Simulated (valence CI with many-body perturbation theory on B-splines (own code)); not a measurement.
Level structure of Ra55+

Calculated by valence CI with perturbative core correlation (CI+MBPT): five valence electrons over a frozen Dirac-Fock core [Ar] 3d10, radial functions for each j: 11 s, 11 p, 10 d, 8 f, 5 g, 2 h, with the one-electron correlation potential Σ1, the two-electron term Σ2, the three-electron term Σ3, Breit, model QED; selected CI, second order for the rest, scaled by the run's own slope (own B-spline code, finite nucleus).

No measured spectrum was set against this ion. As an estimate, large intervals hold to a few tenths of a per cent, small ones and those within an open d or f shell to about a per cent. Among the levels kept, up to 2100 cm⁻¹ of a level comes from second order outside the variational space, and about a tenth of that is noise between levels of different J, which matters for small intervals.

Levels 91 to 135 of 171, with energies above the lowest level, (4s^2 4p1/2^2 4p3/2) J=3/2. "Leading %" is the weight of the configuration and term that name the level; weights of strongly mixed levels are sums over their largest components and can fall short. In the jj column 3d3/2^4 stands for four electrons in 3d with j = 3/2. Lifetimes count E1, E2, E3, M1 and M2 decay at the calculated energies, and are blank where another channel may lead or the interval is too uncertain; long ones can be off by a factor of two.

```tsv
No.	Configuration	Term	J	E (Ry)	Leading %	Lifetime	g	Leading jj
91	4s²4p4d²	²P°	1/2	57.629	67	795 fs	0.654	4s^2 4p1/2 4d5/2^2 (94 %)
92	4s4p²4d²	⁴F	5/2	57.883	24	7.05 ps	1.063	4s 4p1/2^2 4d3/2^2 (95 %)
93	4s4p²4d²	⁴P	1/2	58.561	45	6.04 ps	2.311	4s 4p1/2^2 4d3/2^2 (96 %)
94	4s4p³4d	⁶D°	3/2	59.037	34	767 fs	1.292	4s 4p1/2 4p3/2^2 4d3/2 (89 %)
95	4s4p³4d	⁶D°	1/2	59.060	45	1.10 ps	2.133	4s 4p1/2 4p3/2^2 4d3/2 (96 %)
96	4s4p³4d	⁴F°	5/2	59.188	37	1.27 ps	1.228	4s 4p1/2 4p3/2^2 4d3/2 (94 %)
97	4s4p³4d	⁴G°	7/2	59.763	31	940 fs	1.192	4s 4p1/2 4p3/2^2 4d3/2 (93 %)
98	4s4p³4d	²G°	9/2	60.471	42	938 fs	1.158	4s 4p1/2 4p3/2^2 4d3/2 (94 %)
99	4s4p³4d	⁴F°	3/2	60.685	51	454 fs	0.728	4s 4p1/2 4p3/2^2 4d3/2 (93 %)
100	4s4p³4d	⁴P°	5/2	61.126	29	227 fs	1.350	4s 4p1/2 4p3/2^2 4d3/2 (92 %)
101	4s4p³4d	⁴D°	1/2	61.225	66	325 fs	0.553	4s 4p1/2 4p3/2^2 4d3/2 (89 %)
102	4s4p³4d	⁴D°	7/2	61.264	34	245 fs	1.235	4s 4p1/2 4p3/2^2 4d3/2 (88 %)
103	4s4p³4d	⁴P°	3/2	61.367	33	195 fs	1.503	4s 4p1/2 4p3/2^2 4d3/2 (94 %)
104	4s4p²4d²	⁴F	7/2	61.495	25	2.46 ps	1.203	4s 4p1/2^2 4d3/2 4d5/2 (88 %)
105	4s4p²4d²	⁴F	5/2	61.677	19	2.05 ps	1.214	4s 4p1/2^2 4d3/2 4d5/2 (90 %)
106	4s4p³4d	⁴F°	3/2	61.687	31	244 fs	0.903	4s 4p1/2 4p3/2^2 4d3/2 (96 %)
107	4s4p³4d	²F°	5/2	61.740	27	309 fs	1.063	4s 4p1/2 4p3/2^2 4d3/2 (94 %)
108	4s4p³4d	²F°	5/2	61.870	30	249 fs	1.009	4s 4p1/2 4p3/2^2 4d3/2 (95 %)
109	4s4p³4d	²G°	7/2	61.901	59	215 fs	1.044	4s 4p1/2 4p3/2^2 4d3/2 (92 %)
110	4s4p²4d²	²G	9/2	61.922	18	4.01 ps	1.166	4s 4p1/2^2 4d3/2 4d5/2 (77 %)
111	4s4p²4d²	⁴P	3/2	61.925	27	1.61 ps	1.556	4s 4p1/2^2 4d3/2 4d5/2 (95 %)
112	4s4p²4d²	⁴H	7/2	62.373	19	2.21 ps	0.941	4s 4p1/2^2 4d3/2 4d5/2 (80 %)
113	4s4p²4d²	²F	5/2	62.562	26	1.68 ps	1.068	4s 4p1/2^2 4d3/2 4d5/2 (91 %)
114	4s4p³4d	⁶D°	9/2	62.634	45	1.50 ps	1.367	4s 4p1/2 4p3/2^2 4d5/2 (97 %)
115	4s4p²4d²	⁴F	3/2	62.660	18	1.85 ps	1.049	4s 4p1/2^2 4d3/2 4d5/2 (80 %)
116	4s4p³4d	²P°	1/2	62.712	45	140 fs	0.901	4s 4p1/2 4p3/2^2 4d3/2 (90 %)
117	4s4p³4d	²P°	3/2	62.827	29	180 fs	1.291	4s 4p1/2 4p3/2^2 4d3/2 (87 %)
118	4s4p³4d	⁴D°	7/2	62.877	48	918 fs	1.356	4s 4p1/2 4p3/2^2 4d5/2 (92 %)
119	4s4p²4d²	²P	1/2	63.109	34	1.48 ps	1.222	4s 4p1/2^2 4d3/2 4d5/2 (94 %)
120	4s4p³4d	²F°	5/2	63.128	32	137 fs	1.044	4s 4p1/2 4p3/2^2 4d3/2 (86 %)
121	4s4p³4d	²P°	1/2	63.201	35	150 fs	0.830	4s 4p1/2 4p3/2^2 4d3/2 (88 %)
122	4s4p³4f	⁴F	7/2	63.298	26	1.14 ps	1.143	4s 4p1/2^2 4p3/2 4f5/2 (86 %)
123	4s4p³4d	²D°	3/2	63.322	24	124 fs	1.096	4s 4p1/2 4p3/2^2 4d3/2 (80 %)
124	4s4p³4f	⁴F	5/2	63.366	27	1.15 ps	1.057	4s 4p1/2^2 4p3/2 4f5/2 (90 %)
125	4s4p³4f	⁴D	3/2	63.564	30	1.25 ps	0.982	4s 4p1/2^2 4p3/2 4f5/2 (86 %)
126	4s4p³4f	⁴D	1/2	63.592	56	1.39 ps	-0.063	4s 4p1/2^2 4p3/2 4f5/2 (97 %)
127	4s4p³4d	⁴G°	11/2	63.643	97	1.87 ps	1.263	4s 4p1/2 4p3/2^2 4d5/2 (97 %)
128	4s4p³4d	⁴F°	9/2	63.748	58	1.36 ps	1.249	4s 4p1/2 4p3/2^2 4d5/2 (94 %)
129	4s4p³4f	⁴F	9/2	63.828	23	1.11 ps	1.236	4s 4p1/2^2 4p3/2 4f5/2 (51 %)
130	4s4p³4d	⁴D°	1/2	63.899	32	757 fs	1.150	4s 4p1/2 4p3/2^2 4d5/2 (90 %)
131	4s4p³4d	⁴D°	5/2	64.366	40	836 fs	1.340	4s 4p1/2 4p3/2^2 4d5/2 (94 %)
132	4s4p³4f	⁴G	11/2	64.377	49	2.50 ps	1.280	4s 4p1/2^2 4p3/2 4f7/2 (97 %)
133	4s4p³4f	²F	5/2	64.468	29	594 fs	0.951	4s 4p1/2^2 4p3/2 4f5/2 (64 %)
134	4s4p³4f	²F	7/2	64.490	29	2.10 ps	1.180	4s 4p1/2^2 4p3/2 4f7/2 (83 %)
135	4s4p³4f	⁴F	9/2	64.618	25	1.78 ps	1.238	4s 4p1/2^2 4p3/2 4f7/2 (47 %)
```

Where two levels of one J and parity lie close, their mixing, g and order are uncertain.

Cost: a run of the calculation behind this needed 5.4 min (wall time) on one thread of Arm Neoverse V1. The host was shared with other jobs.
